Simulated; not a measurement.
Reactions of C4H9BCl2, SMILES `CC(C)CB(Cl)Cl`.

Isolated molecules relaxed with PBE0-D4/def2-TZVP; ΔE leaves out vibrations. CCSD(T)/CBS is the MP2 limit (def2-TZVPP, def2-QZVPP) plus CCSD(T) − MP2 in def2-TZVPP, frozen cores. This one scheme is used for every species. Functionals use def2-TZVPP. For Ga, Ge outer-core shells are correlated without core-valence functions, which leaves a few kJ/mol of doubt a bond. Scalar relativity is left out up to krypton. Each species was taken in one conformer, which may not be the lowest.

```csv
reaction,CCSD(T)/CBS(def2) (kJ/mol)
`CC(C)CB(Cl)Cl` + `[OH][GeH2][F]` → `CC(C)[O][GeH2][F]` + `CB(Cl)Cl`,?
`CC(C)CB(Cl)Cl` + `C[CH](C)[Ga]([OH])[SH]` → `CC(C)[O][Ga]([SH])[CH](C)C` + `CB(Cl)Cl`,34
`CC(C)CB(Cl)Cl` + CH₄ → `CCB(Cl)Cl` + `CCC`,?
`CC(C)CB(Cl)Cl` + NH₃ → `NB(Cl)Cl` + `CC(C)C`,-112
`CC(C)CB(Cl)Cl` + `CCCC` → `CCC(C)CC(C)C` + `ClBCl`,47
`CC(C)CB(Cl)Cl` + `F[SiH](F)F` → `F[Si](F)(F)B(Cl)Cl` + `CC(C)C`,38
`CC(C)CB(Cl)Cl` + `CC(C)(C)O` → `CC(C)COC(C)(C)C` + `ClBCl`,86
```

Q: Fill in the missing values. (Best estimate.)

A: The calculation gave: `CC(C)CB(Cl)Cl` + `[OH][GeH2][F]` → `CC(C)[O][GeH2][F]` + `CB(Cl)Cl`: +25.7 kJ/mol; `CC(C)CB(Cl)Cl` + CH₄ → `CCB(Cl)Cl` + `CCC`: +16.8 kJ/mol.

Largest T1 diagnostic: 0.013, for `F[Si](F)(F)B(Cl)Cl`.

Wall-clock times of runs on species here: PBE0-D4/def2-TZVP vibrational analysis (14 runs), 1.7 s to 3.4 min each. They ran on 2 to 4 threads of various AMD EPYC, Arm Neoverse and Intel Xeon processors (where recorded), plus one NVIDIA H100 GPU for 2 of the runs. Some shared hosts and GPUs; development build.
